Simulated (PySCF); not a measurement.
A mixed set of molecules. Computed, not measured: TDDFT B3LYP/def2-SVPD, vertical, gas phase, core orbitals frozen in the response (PySCF). Geometries: PBE0-D3(BJ)/def2-SVP; one conformer of each isolated species. Triplets are in the Tamm–Dancoff approximation. Relativistic effects are left out although some hold elements past zinc.

**Question.** Rank by computed lowest singlet excitation energy, lowest first.
A. `O=C(O)C1=CC=CCC=C1`
B. `FC(F)(F)c1cn[se]c1`
C. `FC[C@@H]([SiH3])C[SiH3]`
D. `C[C@@H](CF)[SiH2][SiH3]`
E. `C[C@H](F)C([SiH3])[SiH3]`

**Answer.** A (4.05 eV), B (5.12 eV), D (6.83 eV), C (6.98 eV), E (7.58 eV).

```csv
SMILES,S1 (eV),first f ≥ 0.01 (nm),T1 (eV),gap (eV),f (S1),S1 mainly
O=C(O)C1=CC=CCC=C1,4.05,306,–,4.52,0.098,H→L (90%)
FC(F)(F)c1cn[se]c1,5.12,242,3.88,5.60,0.113,H→L (87%)
C[C@@H](CF)[SiH2][SiH3],6.83,182,6.17,7.69,0.018,H→L (94%)
FC[C@@H]([SiH3])C[SiH3],6.98,164,6.75,7.86,0.001,H→L (99%)
C[C@H](F)C([SiH3])[SiH3],7.58,154,7.29,8.48,0.005,H→L (97%)
```

H and L stand for HOMO and LUMO; a dash means that no computed state gives the value.

Run times: 5 timed runs behind this (TDDFT B3LYP/def2-SVPD; inputs of 11 to 18 atoms) took 88 s to 9.2 min of wall time each (median 4 min), on one thread (processor not recorded).
